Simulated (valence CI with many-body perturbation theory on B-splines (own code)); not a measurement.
## No⁶³⁺: magnetic and hyperfine properties of the levels

Method: configuration interaction combined with many-body perturbation theory (CI+MBPT): three valence electrons over a frozen Dirac-Fock core [Kr], a basis of 7 s, 7 p, 8 d, 6 f, 4 g, 1 h functions for each j, with the one-electron correlation potential Σ1, the two-electron term Σ2, the three-electron term Σ3, Breit, model QED; selected CI, second order for the rest, scaled by the run's own slope (own B-spline code, finite nucleus).

The last digits are not significant, and no measured levels were compared; by estimate large intervals hold to a few tenths of a per cent, small ones and those within an open d or f shell to about a per cent. Excitations out of the core, of the other parity, are not computed and may begin above about 216 eV (a cautious bound); beyond it only levels of the ground parity were kept, without lifetimes.

A/g_I is the dipole constant over the nuclear g factor μ/I (μ in nuclear magnetons, uniformly magnetised nucleus), B/Q the quadrupole constant per barn. Both hold the static response of the core; the bare values leave it out. Large factors of s and p1/2 electrons are usually good to 5 to 10 %; those of open d and f shells near neutrality can be off by tens of per cent, and small factors of p3/2, d and f electrons come from cancelling terms and can be off by a factor of two or in sign, in half-filled shells by more. B is blank for J = 1/2, where it vanishes, and for nearly pure S terms. Energies count from the lowest level.

Levels are named by their leading jj configuration (3d3/2^4 stands for four electrons in 3d with j = 3/2), which in mixed levels can hold well under half, so a name can repeat and another be missing. Letters in brackets count levels of one name in rising energy.

| Level | E (cm⁻¹) | g | A/g_I (MHz) | A/g_I bare | B/Q (MHz/b) | B/Q bare |
| --- | --- | --- | --- | --- | --- | --- |
| (4d3/2^3) J=3/2 | 0 | 0.759 | 107000 | 105000 | -81200 | -78900 |
| (4d3/2^2 4d5/2) J=5/2 [a] | 763040 | 1.060 | 58100 | 58500 | -44600 | -43500 |
| (4d3/2^2 4d5/2) J=3/2 | 789450 | 1.149 | 45700 | 46800 | -9340 | -8990 |
| (4d3/2^2 4d5/2) J=9/2 | 814320 | 1.020 | 67100 | 67200 | 82400 | 79100 |
| (4d3/2^2 4d5/2) J=7/2 | 817390 | 1.027 | 65000 | 65200 | 35100 | 33600 |
| (4d3/2^2 4d5/2) J=1/2 | 817740 | 1.766 | -56300 | -50300 |  |  |
| (4d3/2^2 4d5/2) J=5/2 [b] | 938510 | 1.195 | 38500 | 40000 | 134000 | 129000 |
| (4d3/2 4d5/2^2) J=7/2 [a] | 1568700 | 1.140 | 43900 | 44900 | -18400 | -18000 |
| (4d3/2 4d5/2^2) J=9/2 | 1596300 | 1.126 | 48400 | 49400 | 15800 | 14700 |
| (4d3/2 4d5/2^2) J=3/2 [a] | 1616800 | 1.090 | 56300 | 56900 | -71300 | -68900 |
| (4d3/2 4d5/2^2) J=1/2 | 1632500 | 1.552 | -30400 | -26300 |  |  |
| (4d3/2 4d5/2^2) J=5/2 [a] | 1632800 | 1.338 | 9120 | 11600 | 77100 | 74300 |
| (4d3/2 4d5/2^2) J=11/2 | 1642700 | 1.081 | 55600 | 56200 | 152000 | 147000 |
| (4d3/2 4d5/2^2) J=7/2 [b] | 1683600 | 1.072 | 58300 | 58800 | 32300 | 31600 |
| (4d3/2 4d5/2^2) J=5/2 [b] | 1686500 | 1.066 | 60700 | 61200 | -27200 | -26300 |
| (4d3/2 4d5/2^2) J=3/2 [b] | 1787200 | 0.843 | 98400 | 97200 | 104000 | 100000 |
| (4d5/2^3) J=9/2 | 2402700 | 1.177 | 37400 | 38700 | 4420 | 4300 |
| (4d5/2^3) J=3/2 | 2466200 | 1.173 | 37700 | 38900 | 1460 | 1380 |
| (4d5/2^3) J=5/2 | 2514900 | 1.177 | 37500 | 38700 | 4080 | 3950 |

Run time: the run behind this needed 32 s of wall time on one thread of Intel Xeon at 2.3 GHz. The host was shared with other jobs.
